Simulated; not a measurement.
Sm+, 61 electrons, occupied as [Xe] 4f6 6s1.

Method: Dirac Kohn-Sham, PBEsol, spin-unpolarised, spherical densities, point nucleus; open shells fill j = l - 1/2 first; computed with a radial shooting solver on a logarithmic mesh with Libxc functionals.

Energy parts (Ry):
total: -20861.3424
kinetic: 22621.1222
electron-nucleus: -51101.3618
Hartree: 8083.9594
exchange-correlation: -465.0622

Orbitals (lengths in bohr, moments of r in powers of bohr; r(max) is where P^2 peaks):
orbital,occ.,eigenvalue (Ry),r(max)
1s1/2,2,-3426.478,0.01449
2s1/2,2,-560.0170,0.08233
2p1/2,2,-530.8679,0.06237
2p3/2,4,-486.5863,0.06801
3s1/2,2,-122.9972,0.2339
3p1/2,2,-110.4545,0.2210
3p3/2,4,-101.4899,0.2330
3d3/2,4,-79.72973,0.1857
3d5/2,6,-77.78202,0.1891
4s1/2,2,-24.76446,0.5398
4p1/2,2,-19.95840,0.5456
4p3/2,4,-17.98750,0.5714
4d3/2,4,-10.08028,0.5830
4d5/2,6,-9.72847,0.5915
4f5/2,6,-0.64003,0.6118
4f7/2,0,-0.60044,0.6171
5s1/2,2,-3.62513,1.262
5p1/2,2,-2.33935,1.382
5p3/2,4,-2.07866,1.459
6s1/2,1,-0.61777,3.437

The highest occupied level is 6s1/2 at -8.405 eV. The density falls to 0.001 e/bohr^3 at r = 4.54 bohr. For comparison, the ionisation energy in NIST's Atomic Spectra Database is 11.08 eV (semi-empirical). In exact Kohn-Sham theory the highest level is minus the ionisation energy, but local and semilocal functionals leave it too shallow, through self-interaction and a potential that decays too fast; potentials with the right tail come closer. Summed over all electrons, <r^2> = 58.49 bohr^2, which gives a Langevin (diamagnetic) susceptibility term of -46.3 x 10^-6 cm^3/mol.

Beside tabulated values, note that spin-unpolarised runs miss the spin-polarisation part of the exchange energy of open shells.

The run behind this took 0.15 s of wall time on one thread (processor not recorded).
